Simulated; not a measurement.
# Redistribution: CBrF3 + C2H6O → CHF3O + C2H5Br

Species: CBrF3 (bromofluoroform) `FC(F)(F)Br`, singlet; C2H6O `CCO`, singlet; CHF3O `OC(F)(F)F`, singlet; C2H5Br (bromoethane) `CCBr`, singlet. The partners trade Br for OH; both sit on C, so the bond types are kept.

Shapes, held fixed at every level: PBE0-D4/def2-TZVP. Flexible molecules stand in one conformer, not always the lowest. Programs: an electronic-structure code. The zero-point and thermal change to 298 K, harmonic and unscaled (PBE0-D4/def2-TZVP), is +0.8 kJ/mol.

Task: Estimate ΔH(298 K) of this reaction.

Result: The highest level, CCSD(T)/def2-TZVPP, gives ΔH(298 K) = -93.4 kJ/mol; the levels span -109.4 to -77.5. The column of differences is taken from that level and isn't an error. No measured value is set beside it here. Relativity is left out for Br unless named. Correlated rows may include outer-core shells of Br, which these sets cover unevenly.

```tsv
level	kind	ΔH(298 K) (kJ/mol)	less CCSD(T)/def2-TZVPP
HF/def2-TZVPP	Hartree–Fock	-109.4	-16.0
SPW92/def2-TZVPP	LDA	-82.5	+10.9
PBE-D4/def2-TZVPP	GGA	-77.5	+15.9
wB97X-V/def2-TZVPP	range-separated hybrid	-88.0	+5.4
B2PLYP/def2-TZVPP	double hybrid	-88.6	+4.8
MP2/def2-TZVPP	perturbation theory	-95.5	-2.1
CCSD/def2-SVP	coupled cluster or CI	-106.3	-12.9
CCSD(T)/def2-TZVPP	coupled cluster or CI	-93.4	0.0
```

Time and hardware: 28 timed runs behind this (inputs of 5 to 9 atoms) took 0.75 to 63 s of wall time each (median 3.2 s), on 2 to 4 threads of Arm Neoverse V2 (where recorded). Of these: PBE-D4/def2-TZVPP single point (4 runs), 1.1 to 2.7 s each; PBE0-D4/def2-TZVP vibrational analysis (4 runs), 26 to 63 s each. Each time covers all that its run computed. Some hosts were shared, so the times are rough. The program was a development build.
